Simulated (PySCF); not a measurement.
**Electron correlation in Th⁸⁷⁺ (thorium, charge +87)**

[He] 2s1, 2S determinant. All numbers are calculated (PySCF 2.14, the non-relativistic Hamiltonian (point nucleus), in an even-tempered Gaussian basis (17 s from 77 bohr⁻², ratio 2.2; 8 p from 120 bohr⁻², ratio 2.4; 5 d from 350 bohr⁻², ratio 2.4; 5 f from 520 bohr⁻², ratio 2.4; 4 g from 780 bohr⁻², ratio 2.4)). Frozen: nothing; 3 electrons correlated; the 8 highest virtual orbitals of each spin left out.

MP2 pair energies summed by pair of shells (mhartree):

| pair | energy | share (%) |
| --- | --- | --- |
| 1s-1s | -43.24 | 83.1 |
| 1s-2s | -8.80 | 16.9 |

Total MP2 correlation energy: -52.04 mhartree.

At this charge a non-relativistic calculation is a model, useful for the Z dependence of the correlation energy.
